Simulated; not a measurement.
Basis sets compared for fac-MnBr3(THF)3 (C12H24Br3MnO3). The state is a quintet with charge 0. Geometry r2SCAN-D4/def2-SVP. The program on 2 threads of AMD EPYC 7R13 on a shared host and a share (18 GiB) of an NVIDIA H100 80GB HBM3; times are rough, and most runs start from earlier orbitals.

Cartesian coordinates in Å:
```
Mn -0.485 -1.051 1.211
Br -0.774 -0.228 3.425
O -0.268 -1.512 -0.806
C -1.021 -0.765 -1.802
C -0.932 -1.619 -3.052
C -1.022 -3.024 -2.460
C -0.154 -2.916 -1.219
H -0.567 0.232 -1.884
H -2.060 -0.670 -1.446
H -1.737 -1.388 -3.766
H 0.036 -1.467 -3.561
H -2.061 -3.245 -2.165
H -0.675 -3.816 -3.141
H -0.487 -3.543 -0.382
H 0.914 -3.105 -1.414
Br -2.699 -2.180 1.043
O 1.444 0.210 0.782
C 2.249 -0.117 -0.370
C 3.623 0.459 -0.071
C 3.716 0.226 1.436
C 2.307 0.563 1.896
H 1.764 0.311 -1.263
H 2.288 -1.216 -0.472
H 4.419 -0.039 -0.646
H 3.655 1.538 -0.302
H 3.926 -0.836 1.644
H 4.481 0.840 1.936
H 1.981 -0.004 2.778
H 2.180 1.644 2.094
Br 1.175 -2.758 1.873
O -1.374 0.915 0.538
C -0.615 2.148 0.552
C -1.656 3.248 0.438
C -2.796 2.661 1.267
C -2.769 1.198 0.858
H 0.112 2.113 -0.272
H -0.066 2.211 1.508
H -1.284 4.214 0.813
H -1.966 3.382 -0.613
H -2.571 2.753 2.343
H -3.773 3.130 1.077
H -3.089 0.503 1.646
H -3.367 0.999 -0.050
```

Single mean-field runs in def2-SVP, def2-TZVP are fitted with def2-universal-jkfit. At PBE0-D4/def2-SVP, PBE0-D4/def2-TZVP the charge 0 quintet is spin-contaminated (final ⟨S²⟩ up to 6.28, 6.00 for a pure state).

Binding counts from free atoms (Mn sextet, Br doublet, O triplet, C triplet, H doublet) in the same basis, without a counterpoise term.

```
           level  functions  energy (Eh)  HOMO (eV)  LUMO (eV)  binding per atom (eV)  wall time
 PBE-D4/def2-SVP        457   -9567.2179      -4.56      -4.21                   4.25      5.5 s
PBE0-D4/def2-SVP        457   -9567.5873      -6.23      -4.16                   4.16      6.5 s
```

(1) Estimate the rows for PBE-D4/def2-TZVP (with forces), PBE0-D4/def2-TZVP (with forces).

Results:

(1) 
```csv
level,functions,energy (Eh),HOMO (eV),LUMO (eV),binding per atom (eV),wall time
PBE-D4/def2-TZVP (with forces),798,-9569.0680,-4.71,-4.34,4.18,16 s
PBE0-D4/def2-TZVP (with forces),798,-9569.4201,-6.34,-4.19,4.10,12 s
```
